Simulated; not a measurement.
Results of a calculation; reference values are marked as such.
Species: Kr2+. Configuration: [Ar] 3d10 4s2 4p3 5s1 (not the ground configuration). Level of theory: Dirac Kohn-Sham, BLYP, spin-unpolarised, spherical densities, point nucleus; open shells fill j = l - 1/2 first (a radial shooting solver on a logarithmic mesh with Libxc functionals).

Spin-orbit splittings of the eigenvalues, e(l+1/2) - e(l-1/2), with zeta = 2 splitting/(2l+1) and mean radii in bohr:

\begin{tabular}{lrrrrr}
shell & occ. & splitting (eV) & zeta (eV) & <r> j=l-1/2 & <r> j=l+1/2 \\ \hline
2p & 6 & 53.88 & 35.92 & 0.1573 & 0.1613 \\
3p & 6 & 7.939 & 5.293 & 0.5331 & 0.5436 \\
3d & 10 & 1.310 & 0.5238 & 0.5518 & 0.5556 \\
4p & 3 & 0.8768 & 0.5845 & 1.668 & 1.697 \\
\end{tabular}

The run behind this took 0.12 s of wall time on one thread (processor not recorded).
